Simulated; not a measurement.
Pulling on the Sn1–H2 bond in H2OSn (SMILES [OH][SnH]) (multiplicity 1 held, fragments rigid). Energies count from the point at 1.803 Å.
Geometry at that point (charge 0, multiplicity 1):
```xyz
4

Sn    -0.1839    -0.1503     0.1953
H     -1.4552     0.0147    -1.0721
O      1.2153     0.7994    -0.8693
H      0.9260     1.1031    -1.7363
```

R- and RO- levels are restricted; in cc, def2 and unpolarised 6-31G sets they are followed outwards from rest. Unrestricted levels (U-) break spin symmetry where that is lower. Active spaces are followed from a long bond inwards. Levels need not reach the same state.

Frozen-core correlation. Filled d and f shells under p-block atoms count as core.

Run with Gaussian orbitals.  In def2 rows elements past Kr take small-core potentials, without spin–orbit coupling.

| level | energy at R = 5.769 Å (kcal/mol) |
|---|---|
| R-PBE/def2-TZVPP | 84.91 |
| U-PBE/def2-TZVPP | 64.39 |
| U-MP2/def2-TZVPP | 62.32 |
| R-SCS-MP2/def2-TZVPP | ___ |
| R-CCSD/def2-TZVPP | 74.04 |
| U-CCSD/def2-TZVPP | 65.60 |
| U-CCSD(T)/def2-TZVPP | 65.79 |
| FIC-NEVPT4(SD) on CASSCF(2,2)/def2-TZVPP | 64.87 |
| FIC-MRCISD+Q on CASSCF(2,2)/def2-TZVPP | 65.99 |

At this distance R-CCSD ends too high (74.04 kcal/mol, against 65.99 from FIC-MRCISD+Q), which is a failure of coupled cluster on a closed-shell reference for a broken bond and not the bond's true energy.

Task: What belongs in the gaps?

Result: 
- R-SCS-MP2/def2-TZVPP, energy at R = 5.769 Å (kcal/mol): 87.66

Doubts at one or more of the structures used: a restricted determinant that unrestricted orbitals would lower (R-PBE/def2-TZVPP, R-SCS-MP2/def2-TZVPP, R-CCSD/def2-TZVPP); a spin-contaminated determinant (U-PBE/def2-TZVPP, U-MP2/def2-TZVPP, U-CCSD/def2-TZVPP, U-CCSD(T)/def2-TZVPP); other coupled-cluster roots lie near (R-CCSD/def2-TZVPP); T1 above 0.05 (R-CCSD/def2-TZVPP).
